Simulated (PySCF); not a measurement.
PySCF job for C₂H₄F₂Si₂, SMILES F[SiH](F)C#C[SiH3], CAM-B3LYP/def2-TZVP. Geometry: PBE-D3(BJ)/def2-SVP. This is a generated structure with no PubChem entry under its InChIKey; it may be hypothetical.

```python
import numpy as np
from pyscf import gto, scf, dft, lo
from pyscf.data import radii
from pyscf.prop.polarizability import rks as pol

mol = gto.M(
    atom='''
    Si    3.17953454    0.07262945    0.60338137
    C     1.35105219    0.01403127    0.36362334
    C     0.12686862   -0.02391374    0.19481547
    Si   -1.68418813   -0.08929997    0.00407120
    F    -2.20093485    1.31128774   -0.63856518
    F    -2.06496665   -1.27161634   -1.04416079
    H     3.83827222    0.33085520   -0.72003323
    H     3.64068158   -1.24354944    1.15825074
    H     3.50975942    1.17652081    1.56528015
    H    -2.39797444   -0.32818735    1.28606749
    ''',
    basis='def2-TZVP',
    charge=0,
    spin=0,
    max_memory=1600,
    verbose=4,
)
mf = dft.RKS(mol, xc='cam-b3lyp').density_fit(auxbasis='def2-universal-jkfit')
mf.grids.level = 3
mf.conv_tol = 1e-10
mf.max_cycle = 100
mf.kernel()
mf.analyze()

# [left out here: the lines that compute and print the populations, bond orders and multipoles]
```

It prints:

```
[...]
MO #165 energy= 3.1973672674984    occ= 0
MO #166 energy= 3.21506901927073   occ= 0
MO #167 energy= 3.22305518602252   occ= 0
MO #168 energy= 3.33856262613973   occ= 0
MO #169 energy= 3.35104460728259   occ= 0
MO #170 energy= 3.35239453310967   occ= 0
MO #171 energy= 3.41388857424623   occ= 0
MO #172 energy= 3.44925544857372   occ= 0
MO #173 energy= 3.44962079801813   occ= 0
MO #174 energy= 3.62388889568367   occ= 0
MO #175 energy= 3.62877953222216   occ= 0
MO #176 energy= 3.68631267007891   occ= 0
MO #177 energy= 3.72682625429945   occ= 0
MO #178 energy= 3.7436677130423    occ= 0
MO #179 energy= 3.79664024826777   occ= 0
MO #180 energy= 3.95265806229207   occ= 0
MO #181 energy= 4.08655720579827   occ= 0
MO #182 energy= 4.09356274429421   occ= 0
MO #183 energy= 4.64905647985544   occ= 0
MO #184 energy= 4.65866477252904   occ= 0
MO #185 energy= 4.74542779658778   occ= 0
MO #186 energy= 4.87091235667024   occ= 0
MO #187 energy= 6.18121085990972   occ= 0
MO #188 energy= 6.19891906973592   occ= 0
MO #189 energy= 6.21674595770644   occ= 0
MO #190 energy= 6.28244038727302   occ= 0
MO #191 energy= 6.54430649540044   occ= 0
MO #192 energy= 6.72135983943018   occ= 0
MO #193 energy= 6.91176499590623   occ= 0
MO #194 energy= 6.92046257483258   occ= 0
MO #195 energy= 6.92688519480707   occ= 0
MO #196 energy= 6.92950265697886   occ= 0
MO #197 energy= 6.9307733233797    occ= 0
MO #198 energy= 6.93921504821815   occ= 0
MO #199 energy= 6.94109343757938   occ= 0
MO #200 energy= 6.96719285151665   occ= 0
MO #201 energy= 6.98461928874219   occ= 0
MO #202 energy= 6.98928949458401   occ= 0
MO #203 energy= 6.99509174066703   occ= 0
MO #204 energy= 7.01683726468841   occ= 0
MO #205 energy= 7.22486771901659   occ= 0
MO #206 energy= 7.32350836857059   occ= 0
MO #207 energy= 8.33972021396558   occ= 0
MO #208 energy= 8.36382953895582   occ= 0
MO #209 energy= 8.37656920984152   occ= 0
MO #210 energy= 8.4184052690166    occ= 0
MO #211 energy= 8.6154044137239    occ= 0
MO #212 energy= 8.62333257090377   occ= 0
MO #213 energy= 8.64879039795345   occ= 0
MO #214 energy= 8.66698595092775   occ= 0
MO #215 energy= 8.73490946611731   occ= 0
MO #216 energy= 8.89164938909796   occ= 0
MO #217 energy= 11.2929099079915   occ= 0
MO #218 energy= 11.8376078286101   occ= 0
MO #219 energy= 22.3397301382014   occ= 0
MO #220 energy= 22.8509351374733   occ= 0
MO #221 energy= 56.8782193373889   occ= 0
MO #222 energy= 56.8909638776977   occ= 0
 ** Mulliken pop on meta-lowdin orthogonal AOs  **
 ** Mulliken pop  **
pop of  0 Si 1s           1.99999
pop of  0 Si 2s           1.99962
pop of  0 Si 3s           1.05086
pop of  0 Si 4s           0.00406
pop of  0 Si 5s           0.00027
pop of  0 Si 2px          1.99983
pop of  0 Si 2py          1.99984
pop of  0 Si 2pz          1.99984
pop of  0 Si 3px          0.65730
pop of  0 Si 3py          0.84290
pop of  0 Si 3pz          0.84110
pop of  0 Si 4px          0.00931
pop of  0 Si 4py          0.01061
pop of  0 Si 4pz          0.01058
pop of  0 Si 5px          0.00181
pop of  0 Si 5py          0.00041
pop of  0 Si 5pz          0.00043
pop of  0 Si 6px          0.00014
pop of  0 Si 6py          0.00006
pop of  0 Si 6pz          0.00006
pop of  0 Si 3dxy         0.00377
pop of  0 Si 3dyz         0.00811
pop of  0 Si 3dz^2        0.00577
pop of  0 Si 3dxz         0.00549
pop of  0 Si 3dx2-y2      0.00784
pop of  0 Si 4dxy         0.00081
pop of  0 Si 4dyz         0.00155
pop of  0 Si 4dz^2        0.00102
pop of  0 Si 4dxz         0.00125
pop of  0 Si 4dx2-y2      0.00169
pop of  0 Si 4f-3         0.00010
pop of  0 Si 4f-2         0.00005
pop of  0 Si 4f-1         0.00023
pop of  0 Si 4f+0         0.00022
pop of  0 Si 4f+1         0.00055
pop of  0 Si 4f+2         0.00066
pop of  0 Si 4f+3         0.00062
pop of  1 C 1s            1.99989
pop of  1 C 2s            1.09385
pop of  1 C 3s            0.00490
pop of  1 C 4s            0.00120
pop of  1 C 5s            0.00022
pop of  1 C 2px           1.20181
pop of  1 C 2py           0.94586
pop of  1 C 2pz           0.95503
pop of  1 C 3px           0.00359
pop of  1 C 3py           0.00168
pop of  1 C 3pz           0.00178
pop of  1 C 4px           0.00244
pop of  1 C 4py           0.00057
pop of  1 C 4pz           0.00066
pop of  1 C 3dxy          0.00009
pop of  1 C 3dyz          0.00007
pop of  1 C 3dz^2         0.00107
pop of  1 C 3dxz          0.00031
pop of  1 C 3dx2-y2       0.00331
pop of  1 C 4dxy          0.00054
pop of  1 C 4dyz          0.00003
pop of  1 C 4dz^2         0.00016
pop of  1 C 4dxz          0.00050
pop of  1 C 4dx2-y2       0.00024
pop of  1 C 4f-3          0.00035
pop of  1 C 4f-2          0.00003
pop of  1 C 4f-1          0.00002
pop of  1 C 4f+0          0.00022
pop of  1 C 4f+1          0.00100
pop of  1 C 4f+2          0.00040
pop of  1 C 4f+3          0.00183
pop of  2 C 1s            1.99989
pop of  2 C 2s            1.08844
pop of  2 C 3s            0.00522
pop of  2 C 4s            0.00149
pop of  2 C 5s            0.00026
pop of  2 C 2px           1.21158
pop of  2 C 2py           0.99285
pop of  2 C 2pz           0.99620
pop of  2 C 3px           0.00379
pop of  2 C 3py           0.00147
pop of  2 C 3pz           0.00219
pop of  2 C 4px           0.00306
pop of  2 C 4py           0.00042
pop of  2 C 4pz           0.00054
pop of  2 C 3dxy          0.00049
pop of  2 C 3dyz          0.00015
pop of  2 C 3dz^2         0.00130
pop of  2 C 3dxz          0.00041
pop of  2 C 3dx2-y2       0.00372
pop of  2 C 4dxy          0.00067
pop of  2 C 4dyz          0.00006
pop of  2 C 4dz^2         0.00019
pop of  2 C 4dxz          0.00066
pop of  2 C 4dx2-y2       0.00027
pop of  2 C 4f-3          0.00051
pop of  2 C 4f-2          0.00004
pop of  2 C 4f-1          0.00003
pop of  2 C 4f+0          0.00026
pop of  2 C 4f+1          0.00120
pop of  2 C 4f+2          0.00047
pop of  2 C 4f+3          0.00216
pop of  3 Si 1s           1.99999
pop of  3 Si 2s           1.99963
pop of  3 Si 3s           0.86880
pop of  3 Si 4s           0.00957
pop of  3 Si 5s           0.00059
pop of  3 Si 2px          1.99986
pop of  3 Si 2py          1.99985
pop of  3 Si 2pz          1.99986
pop of  3 Si 3px          0.65326
pop of  3 Si 3py          0.38410
pop of  3 Si 3pz          0.60274
pop of  3 Si 4px          0.01264
pop of  3 Si 4py          0.01378
pop of  3 Si 4pz          0.01552
pop of  3 Si 5px          0.00239
pop of  3 Si 5py          0.00248
pop of  3 Si 5pz          0.00127
pop of  3 Si 6px          0.00020
pop of  3 Si 6py          0.00020
pop of  3 Si 6pz          0.00013
pop of  3 Si 3dxy         0.01090
pop of  3 Si 3dyz         0.01016
pop of  3 Si 3dz^2        0.01508
pop of  3 Si 3dxz         0.01024
pop of  3 Si 3dx2-y2      0.01247
pop of  3 Si 4dxy         0.00292
pop of  3 Si 4dyz         0.00384
pop of  3 Si 4dz^2        0.00271
pop of  3 Si 4dxz         0.00298
pop of  3 Si 4dx2-y2      0.00413
pop of  3 Si 4f-3         0.00120
pop of  3 Si 4f-2         0.00058
pop of  3 Si 4f-1         0.00125
pop of  3 Si 4f+0         0.00056
pop of  3 Si 4f+1         0.00052
pop of  3 Si 4f+2         0.00106
pop of  3 Si 4f+3         0.00062
pop of  4 F 1s            1.99996
pop of  4 F 2s            1.84332
pop of  4 F 3s            0.00202
pop of  4 F 4s            0.00049
pop of  4 F 5s            0.00006
pop of  4 F 2px           1.91397
pop of  4 F 2py           1.81596
pop of  4 F 2pz           1.90078
pop of  4 F 3px           0.00199
pop of  4 F 3py           0.00064
pop of  4 F 3pz           0.00193
pop of  4 F 4px           0.00025
pop of  4 F 4py           0.00099
pop of  4 F 4pz           0.00029
pop of  4 F 3dxy          0.00214
pop of  4 F 3dyz          0.00254
pop of  4 F 3dz^2         0.00115
pop of  4 F 3dxz          0.00065
pop of  4 F 3dx2-y2       0.00235
pop of  4 F 4dxy          0.00036
pop of  4 F 4dyz          0.00045
pop of  4 F 4dz^2         0.00019
pop of  4 F 4dxz          0.00011
pop of  4 F 4dx2-y2       0.00040
pop of  4 F 4f-3          0.00005
pop of  4 F 4f-2          0.00005
pop of  4 F 4f-1          0.00004
pop of  4 F 4f+0          0.00004
pop of  4 F 4f+1          0.00001
pop of  4 F 4f+2          0.00006
pop of  4 F 4f+3          0.00007
pop of  5 F 1s            1.99996
pop of  5 F 2s            1.84332
pop of  5 F 3s            0.00202
pop of  5 F 4s            0.00049
pop of  5 F 5s            0.00006
pop of  5 F 2px           1.92024
pop of  5 F 2py           1.84517
pop of  5 F 2pz           1.86531
pop of  5 F 3px           0.00203
pop of  5 F 3py           0.00093
pop of  5 F 3pz           0.00161
pop of  5 F 4px           0.00020
pop of  5 F 4py           0.00076
pop of  5 F 4pz           0.00056
pop of  5 F 3dxy          0.00133
pop of  5 F 3dyz          0.00337
pop of  5 F 3dz^2         0.00151
pop of  5 F 3dxz          0.00110
pop of  5 F 3dx2-y2       0.00153
pop of  5 F 4dxy          0.00022
pop of  5 F 4dyz          0.00062
pop of  5 F 4dz^2         0.00024
pop of  5 F 4dxz          0.00018
pop of  5 F 4dx2-y2       0.00026
pop of  5 F 4f-3          0.00003
pop of  5 F 4f-2          0.00006
pop of  5 F 4f-1          0.00008
pop of  5 F 4f+0          0.00003
pop of  5 F 4f+1          0.00001
pop of  5 F 4f+2          0.00008
pop of  5 F 4f+3          0.00003
pop of  6 H 1s            1.07142
pop of  6 H 2s            0.00311
pop of  6 H 3s            0.00054
pop of  6 H 2px           0.00079
pop of  6 H 2py           0.00016
pop of  6 H 2pz           0.00335
pop of  7 H 1s            1.07285
pop of  7 H 2s            0.00304
pop of  7 H 3s            0.00055
pop of  7 H 2px           0.00041
pop of  7 H 2py           0.00328
pop of  7 H 2pz           0.00060
pop of  8 H 1s            1.07288
pop of  8 H 2s            0.00304
pop of  8 H 3s            0.00055
pop of  8 H 2px           0.00023
pop of  8 H 2py           0.00231
pop of  8 H 2pz           0.00174
pop of  9 H 1s            1.10054
pop of  9 H 2s            0.00432
pop of  9 H 3s            0.00106
pop of  9 H 2px           0.00159
pop of  9 H 2py           0.00035
pop of  9 H 2pz           0.00418
 [note: PySCF takes these on meta-Lowdin orbitals]
 ** Mulliken atomic charges  **
charge of    0Si =      0.53124
charge of    1C =     -0.22366
charge of    2C =     -0.31997
charge of    3Si =      1.35192
charge of    4F =     -0.49331
charge of    5F =     -0.49331
charge of    6H =     -0.07937
charge of    7H =     -0.08073
charge of    8H =     -0.08076
charge of    9H =     -0.11204
Dipole moment(X, Y, Z, Debye):  1.80334, -0.16260,  1.64003
Mulliken charges [ 0.2732 -0.1338 -0.2086  0.7991 -0.3133 -0.3133 -0.0198 -0.022  -0.022
 -0.0395] spin [0. 0. 0. 0. 0. 0. 0. 0. 0. 0.]
lowdin charges [ 0.2992 -0.1698 -0.1673  0.1323  0.004   0.004  -0.0232 -0.0241 -0.0241
 -0.031 ] spin [0. 0. 0. 0. 0. 0. 0. 0. 0. 0.]
meta_lowdin charges [ 0.5312 -0.2237 -0.32    1.3519 -0.4933 -0.4933 -0.0794 -0.0807 -0.0808
 -0.112 ] spin [0. 0. 0. 0. 0. 0. 0. 0. 0. 0.]
IAO charges [ 0.6772 -0.273  -0.3772  1.5212 -0.5284 -0.5284 -0.1116 -0.113  -0.113
 -0.1539] spin [0. 0. 0. 0. 0. 0. 0. 0. 0. 0.]
bond order Si1-C2: Mayer 0.918, Wiberg (Lowdin) 1.191
bond order Si1-C3: Mayer 0.092, Wiberg (Lowdin) 0.280
bond order C2-C3: Mayer 2.701, Wiberg (Lowdin) 2.826
bond order C2-Si4: Mayer 0.109, Wiberg (Lowdin) 0.306
bond order C3-Si4: Mayer 0.985, Wiberg (Lowdin) 1.148
bond order Si4-F5: Mayer 1.109, Wiberg (Lowdin) 1.692
bond order Si4-F6: Mayer 1.109, Wiberg (Lowdin) 1.692
bond order Si1-H7: Mayer 0.956, Wiberg (Lowdin) 0.945
bond order Si1-H8: Mayer 0.955, Wiberg (Lowdin) 0.945
bond order Si1-H9: Mayer 0.955, Wiberg (Lowdin) 0.945
bond order Si4-H10: Mayer 0.955, Wiberg (Lowdin) 0.913
dipole / D [ 1.8033 -0.1626  1.64  ] traceless quadrupole (Buckingham) / D A [[ 6.2271  1.1669 -3.665 ]
 [ 1.1669 -4.8266 -0.7596]
 [-3.665  -0.7596 -1.4006]]
ESP charges [ 0.2625 -0.0547 -0.2773  0.7987 -0.2729 -0.2718 -0.0259 -0.0369 -0.0372
 -0.0846]
Isotropic polarizability 71.7491466915
Polarizability anisotropy 47.0055407359
```

Self-consistency was reached. The polarizability is in bohr³. The anisotropy PySCF prints uses only the diagonal elements of the tensor, so in this orientation it lies slightly below the rotation-invariant value.

Cost: roughly 110 core-seconds.
